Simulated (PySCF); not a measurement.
PySCF input for (E)-2-chloro-1-fluoroprop-1-ene (C3H4ClF), SMILES C(/C)(=C/F)Cl, CAM-B3LYP/def2-TZVP. Geometry: PBE0-D3(BJ)/def2-SVP.

```python
import numpy as np
from pyscf import gto, scf, dft, lo
from pyscf.data import radii
from pyscf.prop.polarizability import rks as pol

mol = gto.M(
    atom='''
    C    -1.63162809   -0.18996795    0.00000000
    C    -0.15956592    0.01796869    0.00000000
    Cl    0.39036603    1.66449511    0.00000000
    C     0.76211339   -0.94710882   -0.00000000
    F     0.41508463   -2.23223055   -0.00000000
    H    -2.08894268    0.27360328   -0.88805410
    H    -1.86021175   -1.26385461    0.00000000
    H    -2.08894268    0.27360328    0.88805409
    H     1.84059662   -0.77504535   -0.00000000
    ''',
    basis='def2-TZVP',
    charge=0,
    spin=0,
    symmetry=True,
    max_memory=1600,
    verbose=4,
)
mf = dft.RKS(mol, xc='cam-b3lyp').density_fit(auxbasis='def2-universal-jkfit')
mf.grids.level = 3
mf.conv_tol = 1e-10
mf.max_cycle = 100
mf.kernel()
mf.analyze()

dm = mf.make_rdm1()
dma, dmb = (dm[0], dm[1]) if dm.ndim == 3 else (dm / 2, dm / 2)
S, Zs, sl = mol.intor('int1e_ovlp'), mol.atom_charges(), mol.aoslice_by_atom()[:, 2:]
def atom_sum(d, blocks=sl):
    return np.array([d[p0:p1].sum() for p0, p1 in blocks])
pop = {'Mulliken': (atom_sum(np.diag(dma @ S)), atom_sum(np.diag(dmb @ S)))}
for name, c in (('lowdin', lo.orth_ao(mol, 'lowdin', pre_orth_ao=None)), ('meta_lowdin', lo.orth_ao(mol, 'meta_lowdin'))):
    c = S @ c
    pop[name] = (atom_sum(np.diag(c.T @ dma @ c)), atom_sum(np.diag(c.T @ dmb @ c)))
orbo = mf.mo_coeff[:, mf.mo_occ > 0]
c = S @ lo.vec_lowdin(lo.iao.iao(mol, orbo), S)
ref = lo.iao.reference_mol(mol).aoslice_by_atom()[:, 2:]
pop['IAO'] = (atom_sum(np.diag(c.T @ dma @ c), ref), atom_sum(np.diag(c.T @ dmb @ c), ref))
for name, (a, b) in pop.items():
    print(name, 'charges', (Zs - a - b).round(4), 'spin', (a - b).round(4))
PS, RS = (dma + dmb) @ S, (dma - dmb) @ S
mayer = np.array([[(PS[a:b, c:d] * PS[c:d, a:b].T + RS[a:b, c:d] * RS[c:d, a:b].T).sum() for c, d in sl] for a, b in sl])
c = S @ lo.orth_ao(mol, 'lowdin', pre_orth_ao=None)
wa, wb = c.T @ dma @ c, c.T @ dmb @ c
wiberg = np.array([[2 * (wa[a:b, e:f]**2 + wb[a:b, e:f]**2).sum() for e, f in sl] for a, b in sl])
for i in range(mol.natm):
    for j in range(i):
        if max(mayer[i, j], wiberg[i, j]) > 0.1:
            print(f'bond order {mol.atom_symbol(j)}{j + 1}-{mol.atom_symbol(i)}{i + 1}: Mayer {mayer[i, j]:.3f}, Wiberg (Lowdin) {wiberg[i, j]:.3f}')
# multipoles about the centre of nuclear charge
Zn = np.array([gto.charge(mol.atom_pure_symbol(i)) for i in range(mol.natm)])
O = Zn @ mol.atom_coords() / Zn.sum()
R = mol.atom_coords() - O
with mol.with_common_orig(O):
    r, rr = mol.intor('int1e_r'), mol.intor('int1e_rr').reshape(3, 3, mol.nao, mol.nao)
dip = (Zs @ R - np.einsum('xij,ij->x', r, dma + dmb)) * 2.541746473
q2 = np.einsum('a,ax,ay->xy', Zs, R, R) - np.einsum('xyij,ij->xy', rr, dma + dmb)
quad = (1.5 * q2 - 0.5 * np.trace(q2) * np.eye(3)) * 1.3450342
print('dipole / D', dip.round(4), 'traceless quadrupole (Buckingham) / D A', quad.round(4))
# charges fitted to the electrostatic potential on shells of 1.4 to 2.0 van der Waals radii
rv = radii.VDW[Zn]
leb = dft.LebedevGrid.MakeAngularGrid(50)[:, :3]
pts = np.vstack([p for s in (1.4, 1.6, 1.8, 2.0) for i in range(mol.natm) for p in [mol.atom_coord(i) + s * rv[i] * leb]
                 for p in [p[(np.linalg.norm(p[:, None] - mol.atom_coords(), axis=2) >= s * rv - 1e-6).all(1)]]])
A = 1 / np.linalg.norm(pts[:, None] - mol.atom_coords(), axis=2)
V = A @ Zs - np.hstack([np.einsum('gij,ij->g', mol.intor('int1e_grids', grids=p), dma + dmb) for p in np.array_split(pts, 40)])
n = mol.natm
esp = np.linalg.solve(np.block([[A.T @ A, np.ones((n, 1))], [np.ones((1, n)), np.zeros((1, 1))]]), np.r_[A.T @ V, mol.charge])[:n]
print('ESP charges', esp.round(4))
p = pol.Polarizability(mf)
p.max_cycle_cphf = 60
try:
    alpha = p.polarizability()
except RuntimeError as err:
    print('polarisability failed:', err)
```

Output:

```
[...]
MO #113 (A' #78), energy= 2.47078412207962 occ= 0
MO #114 (A" #36), energy= 2.47497288592798 occ= 0
MO #115 (A" #37), energy= 2.48946173451376 occ= 0
MO #116 (A' #79), energy= 2.54672016736261 occ= 0
MO #117 (A" #38), energy= 2.57788390041359 occ= 0
MO #118 (A' #80), energy= 2.627144910781 occ= 0
MO #119 (A' #81), energy= 2.64323991362806 occ= 0
MO #120 (A' #82), energy= 2.72019837285487 occ= 0
MO #121 (A' #83), energy= 2.76065003118396 occ= 0
MO #122 (A" #39), energy= 2.77499845928272 occ= 0
MO #123 (A' #84), energy= 2.82966743804459 occ= 0
MO #124 (A' #85), energy= 2.90752907400968 occ= 0
MO #125 (A' #86), energy= 2.94634328554203 occ= 0
MO #126 (A" #40), energy= 2.96878827959786 occ= 0
MO #127 (A" #41), energy= 3.01470029961012 occ= 0
MO #128 (A' #87), energy= 3.04656018107069 occ= 0
MO #129 (A' #88), energy= 3.09309682090164 occ= 0
MO #130 (A" #42), energy= 3.10457847611605 occ= 0
MO #131 (A' #89), energy= 3.15162233693216 occ= 0
MO #132 (A" #43), energy= 3.17388573394688 occ= 0
MO #133 (A' #90), energy= 3.17715157336981 occ= 0
MO #134 (A' #91), energy= 3.20828076620747 occ= 0
MO #135 (A" #44), energy= 3.21542315909778 occ= 0
MO #136 (A" #45), energy= 3.2455412739484 occ= 0
MO #137 (A" #46), energy= 3.32215471272625 occ= 0
MO #138 (A' #92), energy= 3.3320458736448 occ= 0
MO #139 (A" #47), energy= 3.34374944293047 occ= 0
MO #140 (A' #93), energy= 3.40522300674615 occ= 0
MO #141 (A' #94), energy= 3.44955719408516 occ= 0
MO #142 (A" #48), energy= 3.45227195145015 occ= 0
MO #143 (A' #95), energy= 3.50249548234145 occ= 0
MO #144 (A' #96), energy= 3.56644597140956 occ= 0
MO #145 (A" #49), energy= 3.63977725731614 occ= 0
MO #146 (A' #97), energy= 3.68132625095755 occ= 0
MO #147 (A' #98), energy= 3.75207101859574 occ= 0
MO #148 (A" #50), energy= 3.79947418174801 occ= 0
MO #149 (A' #99), energy= 3.85951615660245 occ= 0
MO #150 (A" #51), energy= 3.89512435154302 occ= 0
MO #151 (A' #100), energy= 3.90369757003073 occ= 0
MO #152 (A' #101), energy= 3.93466252972572 occ= 0
MO #153 (A' #102), energy= 4.06120832816615 occ= 0
MO #154 (A" #52), energy= 4.11550313618264 occ= 0
MO #155 (A' #103), energy= 4.15254697530086 occ= 0
MO #156 (A' #104), energy= 4.3623555415823 occ= 0
MO #157 (A" #53), energy= 4.39704394234803 occ= 0
MO #158 (A' #105), energy= 4.43196655548347 occ= 0
MO #159 (A" #54), energy= 4.5121043844151 occ= 0
MO #160 (A' #106), energy= 4.57169900298543 occ= 0
MO #161 (A' #107), energy= 4.59105344848422 occ= 0
MO #162 (A' #108), energy= 4.68519731348859 occ= 0
MO #163 (A' #109), energy= 4.8947402689341 occ= 0
MO #164 (A' #110), energy= 5.02472038397898 occ= 0
MO #165 (A' #111), energy= 5.34772820877294 occ= 0
MO #166 (A" #55), energy= 6.92713253226235 occ= 0
MO #167 (A' #112), energy= 6.93449662650124 occ= 0
MO #168 (A" #56), energy= 7.03711807835812 occ= 0
MO #169 (A' #113), energy= 7.07324990289733 occ= 0
MO #170 (A" #57), energy= 7.29318529250765 occ= 0
MO #171 (A' #114), energy= 7.43002723197781 occ= 0
MO #172 (A' #115), energy= 7.51757928942432 occ= 0
MO #173 (A" #58), energy= 8.38174112934785 occ= 0
MO #174 (A' #116), energy= 8.45687034365757 occ= 0
MO #175 (A" #59), energy= 8.81513176028634 occ= 0
MO #176 (A' #117), energy= 8.93627658143496 occ= 0
MO #177 (A' #118), energy= 9.04085836844552 occ= 0
MO #178 (A" #60), energy= 10.7776872273137 occ= 0
MO #179 (A' #119), energy= 10.8357058075786 occ= 0
MO #180 (A' #120), energy= 11.3654735514829 occ= 0
MO #181 (A' #121), energy= 22.1619025908599 occ= 0
MO #182 (A' #122), energy= 22.3831112608377 occ= 0
MO #183 (A' #123), energy= 22.822420250949 occ= 0
MO #184 (A' #124), energy= 25.6813099760456 occ= 0
MO #185 (A' #125), energy= 57.1415857267869 occ= 0
 ** Mulliken pop on meta-lowdin orthogonal AOs  **
 ** Mulliken pop  **
pop of  0 C 1s            1.99988
pop of  0 C 2s            1.01382
pop of  0 C 3s            0.00238
pop of  0 C 4s            0.00095
pop of  0 C 5s            0.00004
pop of  0 C 2px           1.01536
pop of  0 C 2py           1.14520
pop of  0 C 2pz           1.13797
pop of  0 C 3px           0.00421
pop of  0 C 3py           0.00340
pop of  0 C 3pz           0.00210
pop of  0 C 4px           0.00084
pop of  0 C 4py           0.00030
pop of  0 C 4pz           0.00013
pop of  0 C 3dxy          0.00047
pop of  0 C 3dyz          0.00112
pop of  0 C 3dz^2         0.00144
pop of  0 C 3dxz          0.00062
pop of  0 C 3dx2-y2       0.00197
pop of  0 C 4dxy          0.00052
pop of  0 C 4dyz          0.00009
pop of  0 C 4dz^2         0.00011
pop of  0 C 4dxz          0.00019
pop of  0 C 4dx2-y2       0.00018
pop of  0 C 4f-3          0.00037
pop of  0 C 4f-2          0.00011
pop of  0 C 4f-1          0.00078
pop of  0 C 4f+0          0.00003
pop of  0 C 4f+1          0.00061
pop of  0 C 4f+2          0.00003
pop of  0 C 4f+3          0.00046
pop of  1 C 1s            1.99989
pop of  1 C 2s            0.97497
pop of  1 C 3s            0.00446
pop of  1 C 4s            0.00075
pop of  1 C 5s            0.00010
pop of  1 C 2px           1.03191
pop of  1 C 2py           0.89763
pop of  1 C 2pz           1.07183
pop of  1 C 3px           0.00415
pop of  1 C 3py           0.00625
pop of  1 C 3pz           0.00286
pop of  1 C 4px           0.00063
pop of  1 C 4py           0.00145
pop of  1 C 4pz           0.00014
pop of  1 C 3dxy          0.00260
pop of  1 C 3dyz          0.00200
pop of  1 C 3dz^2         0.00270
pop of  1 C 3dxz          0.00153
pop of  1 C 3dx2-y2       0.00178
pop of  1 C 4dxy          0.00035
pop of  1 C 4dyz          0.00012
pop of  1 C 4dz^2         0.00013
pop of  1 C 4dxz          0.00012
pop of  1 C 4dx2-y2       0.00053
pop of  1 C 4f-3          0.00066
pop of  1 C 4f-2          0.00005
pop of  1 C 4f-1          0.00080
pop of  1 C 4f+0          0.00062
pop of  1 C 4f+1          0.00070
pop of  1 C 4f+2          0.00004
pop of  1 C 4f+3          0.00096
pop of  2 Cl 1s           1.99999
pop of  2 Cl 2s           1.99968
pop of  2 Cl 3s           1.85927
pop of  2 Cl 4s           0.00305
pop of  2 Cl 5s           0.00019
pop of  2 Cl 2px          1.99992
pop of  2 Cl 2py          1.99988
pop of  2 Cl 2pz          1.99992
pop of  2 Cl 3px          1.90397
pop of  2 Cl 3py          1.31482
pop of  2 Cl 3pz          1.94653
pop of  2 Cl 4px          0.00299
pop of  2 Cl 4py          0.00463
pop of  2 Cl 4pz          0.00136
pop of  2 Cl 5px          0.00014
pop of  2 Cl 5py          0.00040
pop of  2 Cl 5pz          0.00012
pop of  2 Cl 6px          0.00018
pop of  2 Cl 6py          0.00008
pop of  2 Cl 6pz          0.00007
pop of  2 Cl 3dxy         0.00374
pop of  2 Cl 3dyz         0.00497
pop of  2 Cl 3dz^2        0.00280
pop of  2 Cl 3dxz         0.00029
pop of  2 Cl 3dx2-y2      0.00591
pop of  2 Cl 4dxy         0.00038
pop of  2 Cl 4dyz         0.00004
pop of  2 Cl 4dz^2        0.00001
pop of  2 Cl 4dxz         0.00005
pop of  2 Cl 4dx2-y2      0.00022
pop of  2 Cl 4f-3         0.00025
pop of  2 Cl 4f-2         0.00007
pop of  2 Cl 4f-1         0.00024
pop of  2 Cl 4f+0         0.00010
pop of  2 Cl 4f+1         0.00004
pop of  2 Cl 4f+2         0.00012
pop of  2 Cl 4f+3         0.00032
pop of  3 C 1s            1.99989
pop of  3 C 2s            0.95442
pop of  3 C 3s            0.00657
pop of  3 C 4s            0.00071
pop of  3 C 5s            0.00016
pop of  3 C 2px           1.08265
pop of  3 C 2py           0.71902
pop of  3 C 2pz           1.05196
pop of  3 C 3px           0.00683
pop of  3 C 3py           0.01343
pop of  3 C 3pz           0.00162
pop of  3 C 4px           0.00080
pop of  3 C 4py           0.00079
pop of  3 C 4pz           0.00016
pop of  3 C 3dxy          0.00450
pop of  3 C 3dyz          0.00431
pop of  3 C 3dz^2         0.00183
pop of  3 C 3dxz          0.00060
pop of  3 C 3dx2-y2       0.00193
pop of  3 C 4dxy          0.00009
pop of  3 C 4dyz          0.00005
pop of  3 C 4dz^2         0.00009
pop of  3 C 4dxz          0.00009
pop of  3 C 4dx2-y2       0.00092
pop of  3 C 4f-3          0.00058
pop of  3 C 4f-2          0.00002
pop of  3 C 4f-1          0.00048
pop of  3 C 4f+0          0.00043
pop of  3 C 4f+1          0.00073
pop of  3 C 4f+2          0.00012
pop of  3 C 4f+3          0.00086
pop of  4 F 1s            1.99996
pop of  4 F 2s            1.81836
pop of  4 F 3s            0.00427
pop of  4 F 4s            0.00064
pop of  4 F 5s            0.00001
pop of  4 F 2px           1.93200
pop of  4 F 2py           1.57272
pop of  4 F 2pz           1.91922
pop of  4 F 3px           0.00403
pop of  4 F 3py           0.00148
pop of  4 F 3pz           0.00195
pop of  4 F 4px           0.00012
pop of  4 F 4py           0.00013
pop of  4 F 4pz           0.00018
pop of  4 F 3dxy          0.00173
pop of  4 F 3dyz          0.00137
pop of  4 F 3dz^2         0.00121
pop of  4 F 3dxz          0.00009
pop of  4 F 3dx2-y2       0.00294
pop of  4 F 4dxy          0.00017
pop of  4 F 4dyz          0.00009
pop of  4 F 4dz^2         0.00014
pop of  4 F 4dxz          0.00001
pop of  4 F 4dx2-y2       0.00031
pop of  4 F 4f-3          0.00011
pop of  4 F 4f-2          0.00001
pop of  4 F 4f-1          0.00009
pop of  4 F 4f+0          0.00003
pop of  4 F 4f+1          0.00001
pop of  4 F 4f+2          0.00004
pop of  4 F 4f+3          0.00010
pop of  5 H 1s            0.86313
pop of  5 H 2s            0.00404
pop of  5 H 3s            0.00247
pop of  5 H 2px           0.00020
pop of  5 H 2py           0.00014
pop of  5 H 2pz           0.00047
pop of  6 H 1s            0.85803
pop of  6 H 2s            0.00443
pop of  6 H 3s            0.00250
pop of  6 H 2px           0.00011
pop of  6 H 2py           0.00073
pop of  6 H 2pz           0.00002
pop of  7 H 1s            0.86313
pop of  7 H 2s            0.00404
pop of  7 H 3s            0.00247
pop of  7 H 2px           0.00020
pop of  7 H 2py           0.00014
pop of  7 H 2pz           0.00047
pop of  8 H 1s            0.85667
pop of  8 H 2s            0.00645
pop of  8 H 3s            0.00324
pop of  8 H 2px           0.00103
pop of  8 H 2py           0.00035
pop of  8 H 2pz           0.00019
 [note: PySCF takes these on meta-Lowdin orbitals]
 ** Mulliken atomic charges  **
charge of    0C =     -0.33567
charge of    1C =     -0.01275
charge of    2Cl =     -0.05675
charge of    3C =      0.14337
charge of    4F =     -0.26351
charge of    5H =      0.12954
charge of    6H =      0.13417
charge of    7H =      0.12954
charge of    8H =      0.13206
Dipole moment(X, Y, Z, Debye): -0.47081, -0.07877, -0.00000
Mulliken charges [-0.3457  0.0389 -0.097   0.0512 -0.1971  0.1366  0.1418  0.1366  0.1348] spin [0. 0. 0. 0. 0. 0. 0. 0. 0.]
lowdin charges [-0.2921 -0.5079  0.3901 -0.3066  0.1755  0.1355  0.1385  0.1355  0.1316] spin [0. 0. 0. 0. 0. 0. 0. 0. 0.]
meta_lowdin charges [-0.3357 -0.0127 -0.0567  0.1434 -0.2635  0.1295  0.1342  0.1295  0.1321] spin [0. 0. 0. 0. 0. 0. 0. 0. 0.]
IAO charges [-0.4204 -0.0411 -0.0347  0.1289 -0.2744  0.1585  0.163   0.1585  0.1616] spin [0. 0. 0. 0. 0. 0. 0. 0. 0.]
bond order C1-C2: Mayer 0.923, Wiberg (Lowdin) 1.305
bond order C1-Cl3: Mayer 0.012, Wiberg (Lowdin) 0.133
bond order C2-Cl3: Mayer 1.058, Wiberg (Lowdin) 1.634
bond order C1-C4: Mayer 0.011, Wiberg (Lowdin) 0.220
bond order C2-C4: Mayer 1.823, Wiberg (Lowdin) 2.014
bond order Cl3-C4: Mayer 0.090, Wiberg (Lowdin) 0.237
bond order C2-F5: Mayer -0.001, Wiberg (Lowdin) 0.170
bond order C4-F5: Mayer 1.041, Wiberg (Lowdin) 1.760
bond order C1-H6: Mayer 0.962, Wiberg (Lowdin) 0.887
bond order C1-H7: Mayer 0.969, Wiberg (Lowdin) 0.882
bond order C1-H8: Mayer 0.962, Wiberg (Lowdin) 0.887
bond order C2-H9: Mayer -0.031, Wiberg (Lowdin) 0.112
bond order C4-H9: Mayer 0.981, Wiberg (Lowdin) 0.872
dipole / D [-0.4708 -0.0788 -0.    ] traceless quadrupole (Buckingham) / D A [[ 5.9753 -0.4889  0.    ]
 [-0.4889 -5.4736 -0.    ]
 [ 0.     -0.     -0.5018]]
ESP charges [-0.3553  0.1094 -0.1273 -0.075  -0.1146  0.1326  0.1394  0.1326  0.1583]
Isotropic polarizability 48.820866965
Polarizability anisotropy 23.0019811857
```

The calculation finished and met its thresholds.

Cost: very roughly 2.0 core-minutes.
